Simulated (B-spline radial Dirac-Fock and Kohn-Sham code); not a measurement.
## Electron momentum distribution of Sg: Compton profiles

System: neutral seaborgium in the configuration [Rn] 5f14 6d6 (not the ground configuration).

These are calculated numbers from a radial atomic solver; the model is the impulse approximation on Dirac-Fock orbitals of the configuration average with a finite nucleus. pz is in atomic units of momentum; subshell profiles are per electron, for a selection of subshells; open shells are spread over both j values by their weights.

```csv
pz,J total,J 1s1/2,J 4p3/2,J 5s1/2,J 6d5/2
0.6,10.60,0.00581,0.0645,0.165,0.384
0.8,9.796,0.00581,0.0645,0.157,0.295
1,8.929,0.00581,0.0644,0.147,0.211
1.2,8.117,0.00581,0.0644,0.136,0.144
1.4,7.417,0.00581,0.0643,0.124,0.0949
1.6,6.844,0.00581,0.0641,0.112,0.0607
1.8,6.388,0.00581,0.0639,0.0998,0.0379
2,6.026,0.00581,0.0636,0.0879,0.0233
2.5,5.363,0.00580,0.0626,0.0614,0.00735
3,4.817,0.00580,0.0608,0.0418,0.00402
4,3.737,0.00579,0.0550,0.0233,0.00362
5,2.842,0.00578,0.0465,0.0206,0.00243
7,1.902,0.00576,0.0268,0.0166,0.000530
10,1.281,0.00571,0.00857,0.00455,0.000293
15,0.6754,0.00558,0.00510,0.00266,8.93e-05
20,0.3931,0.00541,0.00334,0.00100,2.56e-05
30,0.1633,0.00497,0.000497,0.000273,1.88e-05
40,0.08104,0.00445,0.000359,0.000177,7.14e-06
60,0.02748,0.00334,0.000181,1.91e-05,< 1e-6
100,0.007047,0.00167,1.90e-05,7.65e-06,< 1e-6
```

Problem. What is the peak value J(0), and which subshell contributes most to it?

Solution. J(0) = 11.40. The 6d5/2 subshell gives the largest part, 15 %.

Mean momentum ⟨p⟩ by subshell (a.u.): 1s1/2 152, 2s1/2 53.6, 2p1/2 68.5, 2p3/2 49.0, 3s1/2 25.6, 3p1/2 30.3, 3p3/2 24.5, 3d3/2 29.4, 3d5/2 27.9, 4s1/2 13.8, 4p1/2 15.5, 4p3/2 13.2, 4d3/2 14.9, 4d5/2 14.3, 4f5/2 16.0, 4f7/2 15.7, 5s1/2 7.27, 5p1/2 7.87, 5p3/2 6.73, 5d3/2 7.02, 5d5/2 6.71, 5f5/2 6.04, 5f7/2 5.88, 6s1/2 3.16, 6p1/2 3.24, 6p3/2 2.53, 6d3/2 1.76, 6d5/2 1.57.
